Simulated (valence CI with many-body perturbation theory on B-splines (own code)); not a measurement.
# Cf³³⁺: E2, M1 decay

Computed by relativistic CI+MBPT: five valence electrons over a frozen Dirac-Fock core [Kr] 4d10 4f14, a basis of 9 s, 9 p, 8 d, 6 f, 3 g, 1 h functions for each j, with the one-electron correlation potential Σ1 (screened to all orders), the two-electron term Σ2, the three-electron term Σ3, Breit, model QED; selected single and double excitations, second order for the rest (own B-spline code, finite nucleus).

The last digits are not significant, and no measured levels were compared; by estimate large intervals hold to a few tenths of a per cent, small ones and those within an open d or f shell to about a per cent. The list stops below the first excitations out of the core.

Lines 1 to 12 of 12 in falling wavelength, among levels below 1782000 cm⁻¹, chosen from the decays that carry over 1 % of a level's rate. Wavelengths and rates use the calculated energies. Electric multipoles are in the length gauge, E1 and E2 with the static RPA response of the core. S is in atomic units (e²a₀⁴ for E2 and M2, e²a₀⁶ for E3), for M1 in squared Bohr magnetons. Weak lines are less certain than strong ones. Lines between different terms over intervals too small for the method are left out, as are lines whose strength nearly cancels. The highest levels of a list are the least certain.

Levels are named by their leading jj configuration (3d3/2^4 stands for four electrons in 3d with j = 3/2), which in mixed levels can hold well under half, so a name can repeat and another be missing.

| λ vac (Å) | Upper | Lower | Type | A (s⁻¹) | S (a.u.) |
| --- | --- | --- | --- | --- | --- |
| 121.4 | (5s^2 5p1/2 5p3/2^2) J=3/2 | (5s^2 5p1/2^2 5p3/2) J=3/2 | M1 | 9.79e+06 | 2.60e+00 |
| 121.4 | (5s^2 5p1/2 5p3/2^2) J=3/2 | (5s^2 5p1/2^2 5p3/2) J=3/2 | E2 | 4.61e+05 | 4.34e-02 |
| 120.5 | (5s^2 5p3/2^3) J=3/2 | (5s^2 5p1/2 5p3/2^2) J=1/2 | M1 | 2.46e+06 | 6.38e-01 |
| 120.5 | (5s^2 5p3/2^3) J=3/2 | (5s^2 5p1/2 5p3/2^2) J=1/2 | E2 | 5.96e+05 | 5.42e-02 |
| 117.2 | (5s^2 5p1/2 5p3/2^2) J=5/2 | (5s^2 5p1/2^2 5p3/2) J=3/2 | E2 | 1.78e+06 | 2.11e-01 |
| 117.2 | (5s^2 5p1/2 5p3/2^2) J=5/2 | (5s^2 5p1/2^2 5p3/2) J=3/2 | M1 | 1.68e+06 | 6.01e-01 |
| 115.2 | (5s^2 5p3/2^3) J=3/2 | (5s^2 5p1/2 5p3/2^2) J=5/2 | E2 | 3.07e+06 | 2.23e-01 |
| 115.2 | (5s^2 5p3/2^3) J=3/2 | (5s^2 5p1/2 5p3/2^2) J=5/2 | M1 | 2.77e+06 | 6.29e-01 |
| 112.1 | (5s^2 5p1/2 5p3/2^2) J=1/2 | (5s^2 5p1/2^2 5p3/2) J=3/2 | M1 | 5.70e+06 | 5.96e-01 |
| 112.1 | (5s^2 5p1/2 5p3/2^2) J=1/2 | (5s^2 5p1/2^2 5p3/2) J=3/2 | E2 | 1.54e+06 | 4.88e-02 |
| 111.4 | (5s^2 5p3/2^3) J=3/2 | (5s^2 5p1/2 5p3/2^2) J=3/2 | M1 | 1.14e+07 | 2.35e+00 |
| 111.4 | (5s^2 5p3/2^3) J=3/2 | (5s^2 5p1/2 5p3/2^2) J=3/2 | E2 | 6.49e+05 | 3.98e-02 |

Cost: the run behind this needed 3.5 min of wall time on one thread of Intel Xeon Platinum 8375C (Ice Lake). The host was shared with other jobs, which can slow a run.
